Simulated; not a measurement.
Reactions of `CN(C)C`.

Calculated with an electronic-structure code (gas phase, PBE0-D4/def2-TZVP geometries, no zero-point term in ΔE). CBS: MP2 limit from def2 TZ/QZ plus the TZ coupled-cluster correction, frozen cores. This one scheme is used for every species, atoms too. Functionals use def2-TZVPP. No spin–orbit coupling; open shells (•) take unrestricted orbitals. Spin–orbit coupling would lower the free atoms: a little for C. def2 core potentials past Kr. For Br, Ga, Se, Sn outer-core shells are correlated without core-valence functions, so the limit isn't a true one: a few kJ/mol of doubt a bond, and 10 to 20 or more in all where bonds break to atoms. Scalar relativity is left out up to krypton. One conformer a species, not always the lowest.

```
                                                  reaction  r2SCAN-D4 (kJ/mol)  PBE-D4 (kJ/mol)  ωB97X-V (kJ/mol)
                            `CN(C)C` → `[CH3]`• + `C[N]C`•                 316              348               353
                      `CN(C)C` → `[CH2]` (triplet) + `CNC`                 398              426               431
     `CN(C)C` + `C=CN[SiH2]Cl` → `C=CN(C)[SiH2]Cl` + `CNC`                   7                5                 6
`CN(C)C` + `[CH3][GaH][F]` → `[CH3][Ga]([CH3])[F]` + `CNC`                 -55              -54               -51
      `CN(C)C` + `[F][GaH][SeH]` → `C[Se][GaH][F]` + `CNC`                 -10              -12                -7
    `CN(C)C` + `[OH][SnH2][Br]` → `C[O][SnH2][Br]` + `CNC`                  40               39                38
                               `CN(C)C` → 3 C• + 9 H• + N•                4853             4949              4871
```

(1) Give the CCSD(T)/CBS values in the same order. (Best estimate.)

Largest T1 diagnostic: 0.014, for `C[N]C`•.

## Answers

(1) The calculation gave: 359, 420, 6, -58, -10, 41, 4857 kJ/mol.

Wall-clock times of runs on species here (3 to 14 atoms): PBE0-D4/def2-TZVPP single point (13 runs), 0.35 to 9 s each on 2 to 4 threads; PBE0-D4/def2-TZVP vibrational analysis (13 runs), 1.9 s to 2.5 min each on 2 to 4 threads, plus one NVIDIA H100 GPU for one of the runs. They ran on various AMD EPYC, Arm Neoverse and Intel Xeon processors (where recorded). Some hosts and some GPUs were shared, so the times are rough. The program was a development build.
